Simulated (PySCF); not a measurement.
Symmetry of computed structures. The calculation used PBE0-D3(BJ)/def2-SVP geometry optimisation, gas phase in PySCF. The symmetry is that of the one conformer found, every atom within 0.08 Å of its image; none is proved a minimum here. Atoms past krypton carry def2 core potentials.

(1) Point group, rotor type and polarity of `[Na][Na]`?

(2) `[CH2:1]=[N:2]/[CH:3]=[CH:4]\[I:5]` with C1–N2–C3–C4 -179°: symmetry, top, dipole?

(3) `[CH3:1][CH2:2]/[CH:3]=[CH:4]\[F:5]` with C1–C2–C3–C4 -121°: symmetry, top, dipole?

(4) What symmetry has In(NHMe2)2H3 (`[H][In]([H])([H])(<-[NH](C)C)<-[NH](C)C`)?

(5) tricarbon monosulfide (`[C]=C=C=S`) [singlet]: symmetry, top, dipole?

## Answers

(1) D∞h; linear; symmetry number 2; dipole forbidden by symmetry (computed 0.00 D).

(2) Cs; near-prolate asymmetric top; symmetry number 1; 2 operations, which sort the 9 atoms into 9 sets; dipole 2.45 D, in the ab plane, which is the mirror; A, B, C = 10542, 1145, 1033 MHz.

(3) C1; near-prolate asymmetric top; symmetry number 1; this conformer is chiral (no improper operation); dipole 1.25 D.

(4) C2; near-prolate asymmetric top; symmetry number 2; 2 operations, which sort the 24 atoms into 13 sets; this conformer is chiral (no improper operation); dipole 0.14 D, along b, the twofold axis; A, B, C = 3948, 621.0, 587.7 MHz.

(5) C∞v; linear; symmetry number 1; dipole 3.63 D, along the axis.

Run times: 5 timed runs behind this (PBE0-D3(BJ)/def2-SVP geometry optimisation; inputs of 2 to 24 atoms) needed 2 s to 3.7 min of wall time each (median 32 s), on one thread of various Arm Neoverse and Intel Xeon processors (where recorded). Some hosts were shared, so the times are rough.
